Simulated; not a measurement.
Reactions of C8H14Si (`C[Si](C)(C)C1C=CC=C1`).

Computed with an electronic-structure code on PBE0-D4/def2-TZVP structures; ΔE is electronic, products minus reactants. CCSD(T)/CBS adds triple-zeta CCSD(T) − MP2 to the extrapolated MP2 energy (def2 sets, frozen cores). This one scheme is used for every species, atoms too. For atomizations the MP2-based limit and the directly extrapolated one differ by several kJ/mol either way, and by 10 to 25 for some Ge, Se and Sn compounds, so smaller differences from it don't rank the levels. No spin–orbit coupling; open shells (•) take unrestricted orbitals. Spin–orbit coupling would lower the free atoms: a little for C, Si. For Ge, Li, Se outer-core shells are correlated without core-valence functions, so the limit isn't a true one: a few kJ/mol of doubt a bond, and 10 to 20 or more in all where bonds break to atoms. Scalar relativity is left out up to krypton. Each species was taken in one conformer, which may not be the lowest.

```tsv
reaction	CCSD(T)/CBS(def2) (kcal/mol)
`C[Si](C)(C)C1C=CC=C1` → `C[Si]C` + `CC1C=CC=C1`	70.5
`C[Si](C)(C)C1C=CC=C1` + `OBF` → `C[Si](C)(C)OBF` + `C1=CCC=C1`	?
`C[Si](C)(C)C1C=CC=C1` + H₂ → `C1=CCC=C1` + `C[SiH](C)C`	0.9
`C[Si](C)(C)C1C=CC=C1` → 8 C• + 14 H• + Si•	2307.2
`C[Si](C)(C)C1C=CC=C1` + `CC(C)C` → `CC(C)(C)C1C=CC=C1` + `C[SiH](C)C`	12.5
`C[Si](C)(C)C1C=CC=C1` + HCl → `C[Si](C)(C)Cl` + `C1=CCC=C1`	?
`C[Si](C)(C)C1C=CC=C1` + `Cl[Si](Cl)(Cl)[SeH]` → `C[Si](C)(C)[Se][Si](Cl)(Cl)Cl` + `C1=CCC=C1`	-16.9
`C[Si](C)(C)C1C=CC=C1` + `[Li][OH]` → `[Li][O][Si](C)(C)C` + `C1=CCC=C1`	-27.7
`C[Si](C)(C)C1C=CC=C1` + `C[NH][GeH3]` → `C[N]([GeH3])[Si](C)(C)C` + `C1=CCC=C1`	-10.6
`C[Si](C)(C)C1C=CC=C1` + `C[Si](C)(C)O` → `C[Si](C)(C)O[Si](C)(C)C` + `C1=CCC=C1`	?
```

Task: Fill in the missing values. (Estimate.)

Result: Computed: `C[Si](C)(C)C1C=CC=C1` + `OBF` → `C[Si](C)(C)OBF` + `C1=CCC=C1`: -20.9 kcal/mol; `C[Si](C)(C)C1C=CC=C1` + HCl → `C[Si](C)(C)Cl` + `C1=CCC=C1`: -22.4 kcal/mol; `C[Si](C)(C)C1C=CC=C1` + `C[Si](C)(C)O` → `C[Si](C)(C)O[Si](C)(C)C` + `C1=CCC=C1`: -25.2 kcal/mol.

Largest T1 diagnostic: 0.013, for `OBF`.

Wall times of runs on species here (2 to 27 atoms): PBE0-D4/def2-TZVP relaxation (20 runs), 0.15 to 87 s each on 2 to 5 threads, plus one NVIDIA H100 GPU for 8 of the runs; PBE0-D4/def2-TZVP vibrational analysis (14 runs), 0.15 s to 8.7 min each on 2 to 4 threads, plus one NVIDIA H100 GPU for 2 of the runs. They ran on various AMD EPYC, Arm Neoverse and Intel Xeon processors (where recorded). Some hosts and some GPUs were shared, so the times are rough. The program was a development build.
